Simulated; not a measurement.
Reactions of C₂H₆AlClSi (`C=[C](Cl)[AlH][SiH3]`).

Calculated with an electronic-structure code (gas phase, PBE0-D4/def2-TZVP geometries, no zero-point term in ΔE). CCSD(T)/CBS adds triple-zeta CCSD(T) − MP2 to the extrapolated MP2 energy (def2 sets, frozen cores). This one scheme is used for every species, atoms too. Open shells (•) are unrestricted, without spin–orbit coupling. Spin–orbit coupling would lower the free atoms: a little for Al, C, Cl, Si. Bonds to Br are less sure, by a few kJ/mol each and by 10 to 20 or more in all where they break to atoms, as the def2 sets lack core-valence functions. Scalar relativity is left out up to krypton. One conformer a species, not always the lowest. Close contacts that the SMILES don't draw, and that count in the energies: Al···Cl 2.59 Å in `C=C(Cl)[SiH2][AlH2]`.

| reaction | HF/CBS(def2) (kJ/mol) |
| --- | --- |
| `C=[C](Cl)[AlH][SiH3]` + H₂S → `[SiH3][AlH][SH]` + `C=CCl` | -113 |
| `C=[C](Cl)[AlH][SiH3]` → `C=C(Cl)[SiH2][AlH2]` | 22 |
| `C=[C](Cl)[AlH][SiH3]` + `C=N` → `C=[N][AlH][SiH3]` + `C=CCl` | -75 |
| `C=[C](Cl)[AlH][SiH3]` + NH₃ → `[NH2][AlH][SiH3]` + `C=CCl` | -93 |
| `C=[C](Cl)[AlH][SiH3]` + HBr → `[SiH3][AlH][Br]` + `C=CCl` | -172 |
| `C=[C](Cl)[AlH][SiH3]` + `C[N]1[CH2][AlH]1` → `[SiH3][N]1[CH2][AlH]1` + `C=[C](Cl)[AlH][CH3]` | -139 |
| `C=[C](Cl)[AlH][SiH3]` + H₂O → `[OH][AlH][SiH3]` + `C=CCl` | -140 |
| `C=[C](Cl)[AlH][SiH3]` + `FCC(F)Br` → `FCC([SiH3])Br` + `C=[C](Cl)[AlH][F]` | -261 |
| `C=[C](Cl)[AlH][SiH3]` → Al• + 2 C• + Cl• + 6 H• + Si• | 2677 |
| `C=[C](Cl)[AlH][SiH3]` + `[SiH3]S` → `C=C(Cl)S[SiH3]` + `[AlH2][SiH3]` | 78 |

Q: Give the CCSD(T)/CBS values in the same order. (Estimate.)

A: The calculation gave: -106, 4, -65, -82, -154, -127, -121, -266, 3599, 66 kJ/mol.

Largest T1 diagnostic: 0.018, for Al•.

Wall times of runs on species here (2 to 11 atoms): PBE0-D4/def2-TZVP relaxation (22 runs), 0.6 s to 3.9 min each on 2 to 4 threads, plus one NVIDIA H100 GPU for one of the runs; PBE0-D4/def2-TZVP vibrational analysis (16 runs), 0.8 s to 3.4 min each on 2 to 4 threads. They ran on various AMD EPYC, Arm Neoverse and Intel Xeon processors (where recorded). Some hosts and some GPUs were shared with other jobs. The program was a development build.
